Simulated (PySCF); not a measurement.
# Electron correlation in W- (tungsten, charge -1)

[Xe] 4f14 5d5 6s2, high-spin 6S determinant. All numbers are calculated (PySCF 2.14, scalar relativity through the core potential, in aug-cc-pwCVDZ-PP with ECP60MDF (6s6p5d3f, 70 functions)). Frozen: 5s2 5p6; 7 electrons correlated.

| level | correlation energy (mhartree) |
| --- | --- |
| CCSD | -121.96 |
| (T) | -6.08 |
| CCSD(T) | -128.04 |

Diagnostics: T1 = 0.12, D1 = 0.4298, largest double amplitude 0.078.

T1 exceeds 0.03, a sign that the reference determinant is poor.

Cost of the coupled-cluster step: about 9 core-seconds, for 7 correlated electrons.
